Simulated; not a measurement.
The structure below was handed to an optimiser as a first guess. Al(Me)(OSiH3)2 (intended: SMILES [CH3][Al]([O][SiH3])[O][SiH3]), flat 2D drawing taken as the geometry.

```xyz
15

Al    -0.1669     0.5548     0.0000
C      0.9699     1.8450     0.0000
H      1.6905     2.6628     0.0000
H      0.1515     2.5660     0.0000
H      1.8699     1.2291     0.0000
O     -1.8526     0.8942     0.0000
Si    -2.9894    -0.3960     0.0000
H     -3.9577    -1.4949     0.0000
H     -4.0872     0.5713     0.0000
H     -1.8897    -1.3649     0.0000
O      0.3820    -1.0748     0.0000
Si     2.0677    -1.4142     0.0000
H      3.5039    -1.7033     0.0000
H      1.7783    -2.8519     0.0000
H      2.5300    -0.0233     0.0000
```
Charge 0, spin multiplicity 1.

### Question
Does this structure survive relaxation with PBE0/def2-TZVP, restricted, and what comes out?

### Answer
After 82 energy evaluations the energy has fallen by 234.6 kcal/mol and the intended bonds are there. The end point (C1): very flat minimum (lowest mode 9i cm⁻¹; its symmetry is not resolved).

Final geometry:
```xyz
15

Al     0.1683     0.6821     0.0385
C      0.6432     2.5510     0.1814
H      0.8415     2.8158     1.2249
H     -0.1593     3.2015    -0.1727
H      1.5511     2.7773    -0.3826
O     -1.4426     0.1973    -0.0055
Si    -2.8691    -0.5729    -0.0720
H     -3.5080    -0.5778     1.2716
H     -3.7749     0.1176    -1.0291
H     -2.6935    -1.9815    -0.5195
O      1.3599    -0.5044    -0.0298
Si     2.2543    -1.8559    -0.1078
H      3.0949    -1.9800     1.1135
H      1.3891    -3.0628    -0.2126
H      3.1455    -1.8073    -1.2983
```

The run left the plane of its flat start without a push: numerical noise or an electronic solution of lower symmetry broke it. Bonds are judged by distance (1.2 times the sum of covalent radii, 1.32 for bridging hydrogen, 1.5 where pieces are held stiffly; atoms across a flat four-ring of two O, N, S or halogen bridges, and doubly bridged s-block atoms, are not joined).
